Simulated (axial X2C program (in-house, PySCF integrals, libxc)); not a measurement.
## AtF⁻ along the bond: HF, with spin–orbit coupling

Computed with an axial X2C code built on PySCF integrals. Two-component (2c) means X2C with spin–orbit coupling and atomic mean-field two-electron Coulomb and Gaunt terms. Basis: At dyall-acv3z [13s15p11d6f1g], F dyall-av3z [7s6p3d2f] (cores contracted in-house); Gaussian nuclei, density fitting, unrestricted open shells. Masses: At 209.987 u, F 18.998 u.

State: Ω = 1/2 (⟨Sz⟩ = 0.36, ⟨Lz⟩ = 0.14 at HF). Dipoles are positive if F is the positive end and refer to the centre of mass.

Results along the bond:

```csv
R (Å),μ (D),HOMO (eV),LUMO (eV)
2.224,-3.754,-2.46,4.43
2.297,-4.436,-2.77,4.37
2.371,-5.097,-3.06,4.30
2.444,-5.743,-3.32,4.24
2.530,-6.479,-3.59,4.15
2.615,-7.197,-3.75,4.06
2.725,-8.084,-3.95,3.95
```

Occupations by symmetry block were frozen at the best pattern of an incomplete PBE0 search. The LUMO of an anion is an unbound level whose energy the basis sets.

Timing: the run behind this (2 atoms in its input) took 6.8 s (wall time) on one thread of AMD EPYC 9B14 (Zen 4). The host was shared, so the time is rough.
